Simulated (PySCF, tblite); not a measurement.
C4H12SeSi.
SMILES with atom numbers: `[CH3:1][CH2:2][Se:3][SiH:4]([CH3:5])[CH3:6]` (hydrogens: H7, H8, H9 on C1; H10, H11 on C2; H12 on Si4; H13, H14, H15 on C5; H16, H17, H18 on C6)

Jobs on this species (18 atoms, 84 electrons) with PySCF (density fitting) and tblite. Hardware of each: one thread of an Arm Neoverse V2, no GPU, on a shared host. Times come from a shared host and carry two figures at best.

| level and settings | work | basis functions | SCF cycles | wall time |
| --- | --- | --- | --- | --- |
| GFN2-xTB | Hessian by finite differences | – | – | – |
| GFN2-xTB | L-BFGS relaxation | – | – | – |
| PBE0/pcSseg-1 | shieldings, charges and field gradients, density and orbital grids written | 193 | ? | ? |

Q: Fill in the missing figures.

A: 
- PBE0/pcSseg-1; shieldings, charges and field gradients, density and orbital grids written: 37 s, 12 SCF cycles
